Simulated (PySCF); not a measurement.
An element was calculated at PBE0 (PySCF 2.14, ECP, a quadruple-zeta basis, no spin-orbit coupling), in the ground configurations that NIST lists.

| Quantity | Value |
| --- | --- |
| first ionisation energy | 11.664 eV |
| second ionisation energy | 19.857 eV |
| third ionisation energy | 28.673 eV |
| polarisability of the atom | 34.3 bohr³ |

Which element is it?

Radon (Rn, Z = 86), in aug-cc-pVQZ-PP with one added diffuse shell each of s, p, d, f, g type with ECP60MDF. NIST lists 10.748, 18.99 ± 0.06, 29.4 ± 1 eV for these ionisation energies.
